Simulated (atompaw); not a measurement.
# Plane-wave convergence, PAW (atompaw) potential for Kr (Z = 36)

Kr (Z = 36), PAW, made with atompaw 4.2.0.5 (PBE, scalar-relativistic). Core [Ar] 3d10, reference 4s2 4p6. Waves: 4s (bound): rc 1.75 bohr; 4s channel at 0.55 Ry: rc 1.55 bohr; 4p (bound): rc 1.75 bohr; 4p channel at 1.5 Ry: rc 1.75 bohr. Local part: bessel scheme, radius 1.45 bohr. Core correction: smooth core density matched at 1.60 bohr. Augmentation charge: gaussian compensation charge, radius 1.50 bohr; PAW radius 1.75 bohr; waves and projectors: custom rrkj gramschmidtortho.

The pseudo-atom Hamiltonian at the reference potential is diagonalised in spherical Bessel functions j_l(qr) that vanish at 20 bohr, with q² up to the cutoff. All-electron valence levels (Ry): 4s -1.6941, 4p -0.6797.

How do the lowest levels (Ry) of each channel move with the cutoff, and are there ghosts?

```tsv
cutoff (Ry)	s #1	s #2	p #1	d #1	d #2	f #1	f #2	Σ f·Δε (mRy)
8	-1.6853	-0.0317	-0.6184	0.0734	0.1578	0.1188	0.2544	385.9
12	-1.6930	-0.0319	-0.6646	0.0732	0.1558	0.1188	0.2544	93.3
18	-1.6940	-0.0321	-0.6778	0.0731	0.1549	0.1188	0.2544	12.2
21	-1.6941	-0.0321	-0.6790	0.0731	0.1548	0.1188	0.2544	4.9
30	-1.6941	-0.0321	-0.6797	0.0731	0.1547	0.1188	0.2544	0.5
40	-1.6941	-0.0321	-0.6797	0.0731	0.1547	0.1188	0.2544	0.4
400	-1.6942	-0.0321	-0.6797	0.0731	0.1547	0.1188	0.2544	0.0
```

Result: no extra level below or beside the all-electron valence levels (s, p, d, f tested); 10 mRy is reached at 21 Ry and 1 mRy at 30 Ry.

The atompaw run behind this took 3.7 s of wall time on one thread (processor not recorded).
